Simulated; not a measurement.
Species: the samarium ion Sm+. Configuration: [Xe] 4f6 6s1.

Method: Dirac Kohn-Sham, BLYP, spin-unpolarised, spherical densities, finite nucleus; open shells fill j = l - 1/2 first; Fermi nuclear charge, rms radius 5.0819 fm; computed with a radial shooting solver on a logarithmic mesh with Libxc functionals.

Energy parts (hartree):
part                       energy
total                 -10434.4688
kinetic                11313.1373
electron-nucleus      -25552.6893
Hartree                 4042.1282
exchange-correlation    -237.0450

Orbitals (lengths in bohr, moments of r in powers of bohr; r(max) is where P^2 peaks; r(90%) holds 90 % of the orbital's charge):
orbital	occ.	eigenvalue (hartree)	r(90%)	r(max)
1s1/2	2	-1713.895	0.0411	0.01449
2s1/2	2	-280.1103	0.150	0.08231
2p1/2	2	-265.5507	0.133	0.06236
2p3/2	4	-243.3880	0.142	0.06799
3s1/2	2	-61.51553	0.374	0.2339
3p1/2	2	-55.24400	0.367	0.2209
3p3/2	4	-50.75733	0.385	0.2329
3d3/2	4	-39.86844	0.357	0.1857
3d5/2	6	-38.89380	0.362	0.1891
4s1/2	2	-12.38227	0.833	0.5397
4p1/2	2	-9.97802	0.864	0.5455
4p3/2	4	-8.99242	0.906	0.5711
4d3/2	4	-5.03486	1.00	0.5828
4d5/2	6	-4.85894	1.02	0.5912
4f5/2	6	-0.31147	1.78	0.6114
4f7/2	0	-0.29171	1.82	0.6166
5s1/2	2	-1.80335	2.04	1.261
5p1/2	2	-1.16044	2.34	1.381
5p3/2	4	-1.03044	2.49	1.458
6s1/2	1	-0.31020	5.65	3.416

The highest occupied level is 6s1/2 at -8.441 eV. The density falls to 0.001 e/bohr^3 at r = 4.53 bohr.

Cost: the run behind this took 0.22 s of wall time on one thread (processor not recorded).
